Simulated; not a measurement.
Results of a calculation; reference values are marked as such.
Neutral samarium, configuration [Kr] 4d10 4f6 5s2 5p4 6s2 5f2 (not the ground configuration). Code: a radial shooting solver on a logarithmic mesh with Libxc functionals. Model: scalar-relativistic Kohn-Sham, LDA (Slater exchange, Perdew-Wang correlation), spin-polarised, spherical densities, point nucleus; open shells are filled with parallel spins first (spin-orbit coupling, left out, can overturn this in heavy ions).

Radial electron density D(r) = 4 pi r^2 rho(r):

r (bohr),D(r) (e/bohr),spin D(r)
0.001903,10.19,0.00000501
0.002251,13.16,0.0000133
0.002685,17.07,0.0000305
0.003176,21.66,0.0000619
0.003787,27.47,0.000123
0.00448,34.01,0.000230
0.005342,41.82,0.000433
0.006319,49.99,0.000777
0.007475,58.47,0.00137
0.008913,67.07,0.00243
0.01054,74.22,0.00414
0.01257,79.66,0.00707
0.01487,82.16,0.0115
0.01759,81.75,0.0182
0.02098,78.74,0.0283
0.02482,74.95,0.0414
0.02959,72.58,0.0582
0.03501,74.35,0.0752
0.04141,81.33,0.0888
0.04938,92.89,0.0927
0.05841,103.7,0.0798
0.06965,109.0,0.0479
0.0824,104.8,0.0113
0.09825,93.21,-0.00325
0.1162,83.19,0.0446
0.1375,81.78,0.182
0.1639,89.41,0.424
0.1939,95.36,0.741
0.2313,88.07,1.21
0.2736,67.85,1.92
0.3236,47.05,3.04
0.3859,38.18,4.57
0.4565,41.62,5.93
0.5443,45.34,6.66
0.6439,40.57,6.51
0.7678,29.25,5.90
0.9083,19.23,5.34
1.074,13.14,4.89
1.281,9.641,4.24
1.516,6.967,3.26
1.807,4.330,2.05
2.138,2.496,1.08
2.529,1.556,0.477
3.016,1.145,0.189
3.567,0.8689,0.106
4.254,0.5703,0.115
5.032,0.3560,0.153
5.952,0.2554,0.191
7.098,0.2273,0.214
8.396,0.2146,0.213
10.01,0.1820,0.182
11.84,0.1303,0.130
14.12,0.07206,0.0721
16.71,0.03089,0.0309
19.76,0.009647,0.00965
23.57,0.001962,0.00196
27.88,0.0002940,0.000294

D(r) has 4 maxima, at r = 0.0157, 0.0702, 0.195, 0.544 bohr, and minima at 0.0303, 0.129, 0.392 bohr, inside which lie 1.95, 11.14, 29.29 electrons.

The run behind this took 0.28 s of wall time on one thread (processor not recorded).
